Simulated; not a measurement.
`[F][Zn][GaH2]` + HBr → `[F][Zn][Br]` + `[GaH3]` at 400 K and 1 bar (cleavage of the Zn–Ga bond).

Calculated with an electronic-structure code (gas phase, PBE0-D4/def2-TZVP geometries, no zero-point term in ΔE). CCSD(T)/CBS adds triple-zeta CCSD(T) − MP2 to the extrapolated MP2 energy (def2 sets, frozen cores). For Br, Ga outer-core shells are correlated without core-valence functions, which leaves a few kJ/mol of doubt a bond. Scalar relativity is left out up to krypton.

```tsv
species	CCSD(T)/CBS energy (Eh)	H − E (kJ/mol)	S (J/(mol·K))
`[F][Zn][GaH2]`	-3803.33937	64.9	338.4
HBr	-2573.91920	27.6	207.2
`[F][Zn][Br]`	-4451.58211	26.9	299.1
`[GaH3]`	-1925.70545	64.2	231.8
```

H − E and S are ideal-gas, rigid-rotor, harmonic terms from PBE0-D4/def2-TZVP. 1 Eh = 2625.50 kJ/mol, R = 8.31446 J/(mol·K).

Problem. By hand: ΔE, ΔH, ΔS and ΔG.

Solution. ΔE = (-4451.58211) + (-1925.70545) − (-3803.33937) − (-2573.91920) = -0.02899 Eh = -76.1 kJ/mol. Δ(H − E) = 26.9 + 64.2 − 64.9 − 27.6 = -1.4, so ΔH = -77.5 kJ/mol. ΔS = 299.1 + 231.8 − 338.4 − 207.2 = -14.7 J/(mol·K). ΔG = -77.5 − 400 × (-14.7)/1000 = -71.6 kJ/mol.

Problem. By hand: the equilibrium constant, and the temperature at which ΔG would vanish if ΔH and ΔS stayed fixed.

Solution. log₁₀ K = −ΔG/(RT ln 10) = 9.3. ΔG = 0 at ΔH/ΔS = 5272 K, far beyond where these terms or the molecules hold.

The number of gas molecules stays the same, so ΔS is small and ΔH decides. A doubt of 5 kJ/mol in ΔE shifts log₁₀ K by 0.7 here. These are equilibria of isolated gas molecules and say nothing of rates. Largest T1 diagnostic: 0.016 (customary marks: 0.02 for closed shells, 0.045 for open ones).

Wall-clock times of runs on species here (2 to 5 atoms): PBE0-D4/def2-TZVP relaxation (4 runs), 2.3 to 15 s each; PBE0-D4/def2-TZVP vibrational analysis (4 runs), 3.5 to 67 s each. They ran on 2 to 4 threads of various AMD EPYC and Arm Neoverse processors (where recorded). Some hosts were shared, so the times are rough. The program was a development build.
